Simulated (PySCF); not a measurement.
Zero-point energy (kcal/mol) of eight silicon and germanium compounds: PBE-D3(BJ) beside B3LYP-D3(BJ), computed with PySCF for isolated molecules in the bases named; differences from unrounded values. The eight are the first of their class met in an unordered collection, after screening for sound electronic states; none was chosen by its value. Each level has its own optimised geometry.

```csv
molecule,basis,B3LYP-D3(BJ),PBE-D3(BJ),difference
"C3H12OSi2, SMILES [SiH2](O)C[SiH2]CC",def2-SVP,88.20,85.82,-2.38
"C4H11NSi, SMILES CNC1([SiH3])CC1",def2-SVP,88.42,85.93,-2.50
"disilanyl(fluoro)silane (FH₇Si₃), SMILES F[SiH2][SiH2][SiH3]",def2-SVP,38.84,37.55,-1.28
"C₂H₄F₂Si, SMILES C(F)(=C)[SiH2]F",def2-SVP,34.23,33.16,-1.07
"Si(OH)2(PH2)2 (H6O2P2Si), SMILES O[Si](O)(P)P",def2-SVP,40.36,39.17,-1.19
"CH7NSi2, SMILES C1N[SiH2][SiH2]1",def2-SVP,48.46,47.00,-1.46
"C4H10OSi, SMILES [SiH2](O)C(CC)=C",def2-SVP,81.54,79.28,-2.26
"C₃H₅ClOSi, SMILES C#CC[Si@@H](O)Cl",def2-SVP,44.70,43.41,-1.29
```

PBE-D3(BJ) lies below B3LYP-D3(BJ) in 8 and above it in 0 of the eight; the mean signed difference is -1.68 and the largest -2.50 kcal/mol.
